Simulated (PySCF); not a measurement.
A species of formula C8H5ClO2S has this rotational fingerprint, computed with PBE0/pcSseg-1 in PySCF (dipole) on a GFN2-xTB geometry, gas phase:

| Quantity | Value |
| --- | --- |
| Rotational constants | A = 1358, B = 456.0, C = 407.3 MHz |
| Dipole components | \|μa\| = 4.54 D, \|μb\| = 1.73 D, \|μc\| = 1.42 D |
| Inertial defect | -239.70 u·Å² |
| κ | -0.90 |

Question: Which structure is it? (One computed conformer of each.)
A. `[CH:1]#[C:2][c:3]1[cH:4][cH:5][cH:6][cH:7][c:8]1[S:9](=[O:10])(=[O:11])[Cl:12]` with C7–C8–S9–O10 -135°
B. `[CH:1]#[C:2][c:3]1[cH:4][cH:5][cH:6][c:7]([S:8](=[O:9])(=[O:10])[Cl:11])[cH:12]1` with C6–C7–S8–O9 23°

Answer: B. It is C#Cc1cccc(S(=O)(=O)Cl)c1, an asymmetric top, point group C1. The candidates at the same level (rigid rotor, commonest isotopes):

```json
{"SMILES": "C#Cc1cccc(S(=O)(=O)Cl)c1", "A (MHz)": "1358", "B (MHz)": "456.0", "C (MHz)": "407.3", "μa (D)": "4.54", "μb (D)": "1.73", "μc (D)": "1.42", "Δ (u·Å²)": "-239.70", "point group": "C1", "rotor": "asymmetric top"}
{"SMILES": "C#Cc1ccccc1S(=O)(=O)Cl", "A (MHz)": "1133", "B (MHz)": "689.4", "C (MHz)": "525.2", "μa (D)": "4.67", "μb (D)": "1.13", "μc (D)": "1.37", "Δ (u·Å²)": "-217.01", "point group": "C1", "rotor": "asymmetric top"}
```

`C#Cc1ccccc1S(=O)(=O)Cl` has B 51 % too high. No structure here is proved a minimum.

Time and hardware: of two timed runs behind this (PBE0/pcSseg-1 NMR shielding; inputs of 17 atoms), the shorter needed 72 s of wall time and the longer 3 min, on one thread of Arm Neoverse V2 (where recorded). Some hosts were shared with other jobs, which can slow a run.
